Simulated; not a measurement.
Reactions of `PP`.

Isolated molecules relaxed with PBE0-D4/def2-TZVP; ΔE leaves out vibrations. CBS: MP2 limit from def2 TZ/QZ plus the TZ coupled-cluster correction, frozen cores. Small cases extrapolate CCSD(T) itself. Functionals use def2-TZVPP. B3LYP here is the variant with VWN-RPA as its local correlation; programs differ in this. Open shells (•) are unrestricted, without spin–orbit coupling. Bonds to Ga, Ge are less sure, by a few kJ/mol each and by 10 to 20 or more in all where they break to atoms, as the def2 sets lack core-valence functions. Scalar relativity is left out up to krypton. Each species was taken in one conformer, which may not be the lowest. Close contacts that the SMILES don't draw, and that count in the energies: Ga···S 2.53 Å in `S[PH][GaH2]`.

| reaction | B3LYP-D4 (kJ/mol) | MP2/CBS(def2) (kJ/mol) | r2SCAN-D4 (kJ/mol) |
| --- | --- | --- | --- |
| `PP` + `C[SiH2][GeH2][SH]` → `C[SiH2][GeH2][PH2]` + `PS` | 18 | 17 | 18 |
| `PP` → 4 H• + 2 P• | 1578 | 1505 | 1547 |
| `PP` + `S[PH][GaH2]` → `P[PH][GaH2]` + `PS` | 12 | 8 | 10 |
| `PP` + `[SH][GeH2][SH]` → `[PH2][GeH2][SH]` + `PS` | 16 | 16 | 16 |

Give the CCSD(T)/CBS values in the same order. (An estimate is asked.)

The calculation gave: 17, 1549, 11, 16 kJ/mol.

Largest T1 diagnostic: 0.014, for `P[PH][GaH2]`.

Extrapolated directly: `PP` → 4 H• + 2 P•.

Wall-clock times of runs on species here (5 to 13 atoms): PBE0-D4/def2-TZVPP single point (8 runs), 1.1 to 17 s each; CCSD(T)/def2-TZVPP single point (8 runs), 4.1 s to 12 min each. They ran on 2 to 4 threads of various AMD EPYC and Arm Neoverse processors (where recorded). Some hosts were shared, so the times are rough. The program was a development build.
